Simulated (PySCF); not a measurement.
A structure optimised at PBE0-D3(BJ)/def2-SVP (Å):
```
C 
C   1  1.5312
C   2  1.5299  1  109.67
C   2  1.5241  1  106.96  3   118.64
F   4  1.3783  2  111.69  1  -176.89
C   2  1.5383  1  107.51  3  -122.10
C   6  1.5102  2  118.72  1  -178.70
F   7  1.3568  6  111.02  2   -66.67
F   7  1.3570  6  108.28  2   176.19
H   1  1.1019  2  111.74  3  -179.00
H   1  1.1003  2  110.37  3    61.24
H   1  1.1011  2  111.16  3   -58.11
H   3  1.0970  2  111.54  1   174.23
H   3  1.1015  2  110.21  1    53.84
H   3  1.1004  2  110.74  1   -65.60
H   4  1.1046  2  110.76  1    62.53
H   4  1.1035  2  109.98  1   -57.29
H   6  1.1027  2  109.13  1   -56.80
H   6  1.1031  2  109.46  1    59.38
H   7  1.1002  6  114.17  2    55.57
```
Z-matrix in Å and degrees, rows numbered from 1.

Charge 0, singlet.

Task: Which heavy atoms are bonded, and with what formal order?

Result: C1–C2 (single); C2–C3 (single); C2–C4 (single); C4–F5 (single); C2–C6 (single); C6–C7 (single); C7–F8 (single); C7–F9 (single). Hydrogens: H10, H11, H12 on C1; H13, H14, H15 on C3; H16, H17 on C4; H18, H19 on C6; H20 on C7.

Task: Give the structure as a SMILES string.

Result: `CC(C)(CF)CC(F)F`, C6H11F3.

Task: Name the point group.

Result: C1 (no symmetry element, even within 0.4 Å).

Task: Classify the heavy atoms.

Result: C1/C3: methyl carbon; C2: quaternary sp3 carbon; C4: sp3 C–F carbon; F5: alkyl fluorine; C6: chain CH2 carbon; C7: CHF2 carbon; F8/F9: fluorine of a CF2 group.

Task: What is the arrangement about C4?

Result: It has 4 neighbours (C2, F5, H16, H17) and is tetrahedral (angles from 107.8° to 111.7°).

Task: What is the arrangement about C7?

Result: It has 4 neighbours (C6, F8, F9, H20) and is distorted tetrahedral (angles from 107.0° to 114.2°).

All values are computed, not measured.

Time and hardware: the PBE0-D3(BJ)/def2-SVP geometry optimisation behind this (20 atoms in its input) took 6.2 min (wall time) on one thread of Arm Neoverse N1, with a peak memory of 0.76 GiB. The host was shared with other jobs.
